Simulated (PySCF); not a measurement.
Geometry:
```
atom   x (Å)   y (Å)   z (Å)
 Si1   0.640   1.866   0.682
  H2   0.651   1.938   2.180
  H3   2.070   1.828   0.233
  C4  -0.201   3.395  -0.021
  H5  -1.251   3.454   0.305
  H6  -0.186   3.380  -1.122
  H7   0.309   4.312   0.311
  C8  -0.230   0.287   0.129
  C9   0.415  -1.002   0.635
 C10  -0.310  -2.282   0.222
 C11  -0.311  -2.547  -1.276
 H12  -1.283   0.342   0.463
 H13  -0.265   0.301  -0.975
 H14   1.461  -1.053   0.283
 H15   0.476  -0.971   1.737
 H16   0.157  -3.136   0.741
 H17  -1.351  -2.240   0.590
 H18  -0.802  -3.503  -1.514
 H19  -0.843  -1.760  -1.833
 H20   0.717  -2.594  -1.672
```

Geometry: PBE0-D3(BJ)/def2-SVP; GIAO shifts from PySCF 2.14.0 with density-fitted response routines, gas phase, non-relativistic, averaged over equivalent atoms.

At PBE0/pcSseg-1 (179 basis functions, 71 s wall time on 1 thread of an AMD EPYC, shared host):
```csv
atoms,δ (ppm)
Si1,-32.9
H2/H3,4.02
H16/H17,1.33
H14/H15,1.26
H18/H19/H20,0.95
H12/H13,0.48
H5/H6/H7,0.18
C9,28.5
C10,27.7
C11,13.5
C8,11.4
C4,-6.5
```

Referencing at the same level of theory: TMS for 29Si (σref 351.99), 1H (σref 31.27), 13C (σref 184.41).

What do these become at wB97X-D/pcSseg-1?

## Answers


| atoms | δ at wB97X-D/pcSseg-1 | change |
| --- | --- | --- |
| Si1 | -32.8 | +0.1 |
| H2/H3 | 3.99 | -0.03 |
| H16/H17 | 1.29 | -0.04 |
| H14/H15 | 1.21 | -0.05 |
| H18/H19/H20 | 0.96 | +0.01 |
| H12/H13 | 0.42 | -0.06 |
| H5/H6/H7 | 0.17 | -0.01 |
| C9 | 27.7 | -0.8 |
| C10 | 27.1 | -0.6 |
| C11 | 13.7 | +0.2 |
| C8 | 10.6 | -0.8 |
| C4 | -6.4 | +0.1 |

δ = σ(ref) − σ, references computed at the same level: 29Si (σref 352.93), 1H (σref 31.38), 13C (σref 184.54) against TMS.

The largest change is at C9 (carbon bonded to 2 C, 2 H). Cost: 179 basis functions, 59 s wall time on 1 thread of an AMD EPYC, shared host. The order of the carbon signals is the same at both levels.
